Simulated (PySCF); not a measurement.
NMR data simulated for an unnamed compound:

$^{1}$H NMR (500 MHz, computed): δ 5.44 (q, 1H), 3.83 (t, 3H), 1.84 (s, 3H), 1.75 (d, 3H), 1.74 (q, 2H).

$^{13}$C{$^{1}$H} NMR (computed): δ 139.5 (C), 125.4 (CH), 28.4 (CH3), 17.3 (CH3), 15.8 (CH2).

PySCF 2.14.0 with density-fitted response routines calculation with structure optimised with GFN2-xTB and shieldings: GIAO PBE0/pcSseg-1; non-relativistic, one averaged value for each set of equivalent atoms, a single conformation, gas phase.

δ = σ(ref) − σ, references computed at the same level: $^{1}$H, $^{13}$C against TMS.

Task: Which of these does the molecule contain: a CF3 group, a Si–H bond, a nitrile, a non-aromatic C=C double bond, a Si–CH3 group?

Result: 
- A CF3 group: no.
- A Si–H bond: yes (δH 3.83 (t)).
- A nitrile: no.
- A non-aromatic C=C double bond: yes.
- A Si–CH3 group: no.

The data belong to `C/C=C(/C)C[SiH3]`, C5H12Si; they needn't prove each group on their own.

Carbon signals by region: 2 in the sp2 and nitrile region (100–160 ppm), 3 below 50 ppm.

Shifts are as computed. Against solution values, carbons near 30 ppm lie about +3 ppm off and those near 130 ppm about +5 ppm. Of 1309 compounds with measured shifts, 239 miss one by over three times the rms of a fit or turn the order of signals round; such compounds aren't used in these exercises. Multiplicities follow the n + 1 count of equivalent neighbours, as no J values were calculated; m marks all less simple cases, F and P coupling included.

The PBE0/pcSseg-1 NMR shielding run behind this (18 atoms in its input) took 44 s on one thread of Arm Neoverse N1, with a peak memory of 0.77 GiB. The host was shared with other jobs.
